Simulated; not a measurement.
A nudged elastic band was laid between two geometries of C2H8BNO (13 atoms, charge 0, multiplicity 1).

These are results of RKS BLYP-D4/def2-SVP, not measurements.

- movable images: 7
- climbing image: yes
- spring: 5.0 eV/Å²
- optimiser: quadratic models (default)
- start path: IDPP
- force threshold: 0.03 eV/Å
- iteration limit: 60
- end points: relaxed

First end point:

```xyz
13
Properties=species:S:1:pos:R:3
B -1.271 1.934 0.925
N -0.627 0.701 1.085
C 0.367 0.119 0.213
O -0.191 -1.017 -0.435
C 0.750 -1.712 -1.236
H -2.112 2.263 1.733
H -0.956 2.642 -0.010
H -0.901 0.075 1.849
H 0.687 0.893 -0.524
H 1.272 -0.192 0.797
H 0.232 -2.585 -1.676
H 1.148 -1.079 -2.066
H 1.623 -2.078 -0.640
```

Last end point:

```xyz
13
Properties=species:S:1:pos:R:3
B -0.769 1.770 0.520
N -0.371 0.530 1.035
C 0.826 -0.232 0.688
O 0.543 -1.458 0.038
C 0.045 -1.311 -1.289
H -1.816 2.255 0.895
H -0.050 2.327 -0.284
H -0.975 0.033 1.700
H 1.470 0.428 0.062
H 1.381 -0.517 1.606
H -0.096 -2.329 -1.698
H -0.930 -0.774 -1.320
H 0.764 -0.757 -1.938
```

Q: What changes between the two ends?

A: No bond is made or broken. The dihedral H9–C3–O4–C5 goes from 65 to -51°.

Q: What energy profile does the band end with?

A: The forces met the threshold. The highest image is number 4 of 0 to 8, 1.7 kcal/mol above the first end and 3.8 kcal/mol above the last; the last end lies 2.1 kcal/mol below the first. A vibrational analysis at the climbing image gives one clearly imaginary mode, 118i cm⁻¹: a first-order saddle point.

| image | path coordinate (Å) | energy (kcal/mol) | dihedral H9–C3–O4–C5 (°) |
| --- | --- | --- | --- |
| 0 | 0.00 | 0.0 | 65 |
| 1 | 0.46 | 0.2 | 54 |
| 2 | 0.92 | 0.7 | 42 |
| 3 | 1.38 | 1.4 | 27 |
| 4 | 1.84 | 1.7 | 12 |
| 5 | 2.43 | 1.0 | -10 |
| 6 | 3.02 | -0.5 | -29 |
| 7 | 3.61 | -1.7 | -42 |
| 8 | 4.20 | -2.1 | -51 |

Q: What is the geometry of the highest image?

A: 
```xyz
13
Properties=species:S:1:pos:R:3:forces:R:3
B -1.067 1.950 0.641 0.00 0.00 0.00
N -0.633 0.692 1.074 0.00 0.00 0.00
C 0.493 -0.075 0.568 -0.01 0.01 0.00
O 0.037 -1.299 0.001 0.01 -0.01 0.01
C 0.554 -1.599 -1.286 0.00 0.01 -0.01
H -2.048 2.441 1.157 0.00 0.00 0.00
H -0.440 2.518 -0.230 0.00 -0.01 0.00
H -1.158 0.190 1.798 0.00 0.00 0.00
H 1.024 0.554 -0.177 0.00 0.00 0.00
H 1.200 -0.310 1.400 -0.01 0.00 0.00
H 0.086 -2.547 -1.615 0.00 0.00 0.00
H 0.310 -0.807 -2.035 0.00 0.00 0.00
H 1.661 -1.742 -1.282 0.00 0.00 0.00
```

Q: What are the harmonic wavenumbers there?

A: 118i, 86, 189, 298, 380, 399, 528, 791, 869, 924, 968, 972, 1074, 1128, 1137, 1159, 1187, 1258, 1290, 1378, 1416, 1429, 1439, 1451, 1487, 2494, 2583, 2875, 2891, 2930, 2978, 3035, 3461 cm⁻¹.

Time of the run: 96 s on 2 threads of Arm Neoverse V1, on a shared host, peak memory 0.14 GiB.
